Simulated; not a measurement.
Wavefunction ladder for `C[C]1=[C](O)[AlH]1`

Z-matrix (Å, degrees):
```
C
C 1 1.489
H 1 1.093 2 110.8
H 1 1.097 2 113.8 3 -121.0
H 1 1.094 2 110.7 3 118.1
C 2 1.377 1 130.1 3 123.9
Al 2 1.857 1 161.9 3 -56.2
O 6 1.341 2 130.4 1 -0.1
H 7 1.574 2 158.8 1 0.2
H 8 0.967 6 109.5 2 0.1
```

Total charge 0; spin multiplicity 1. Geometry: relaxed with PBE0-D4/def2-TZVP. It is one conformer, not always the lowest. Frozen core, restricted reference. CBS rows extrapolate triple and quadruple zeta; past MP2 they add the triple-zeta difference.

```tsv
basis	HF (Eh)	MP2 corr.
def2-SVP	-432.99400	-0.64391
def2-TZVPP	-433.30041	-0.79639
def2-QZVPP	-433.31591	-0.85230
```

Question: Estimate the CCSD correlation energy and the (T) correction in each basis where they were run (hartree).

Answer: 
```tsv
basis	CCSD corr.	(T)
def2-SVP	-0.68222	-0.02439
def2-TZVPP	-0.82471	-0.03790
CBS(def2)	-0.92204	as TZ
```

Wall times of runs on this molecule (10 atoms): PBE0-D4/def2-SVP single point, 2.2 s; PBE0-D4/def2-TZVP vibrational analysis, 4.2 min. They ran on 2 threads of Arm Neoverse V1. The hosts were shared with other jobs. The program was a development build.
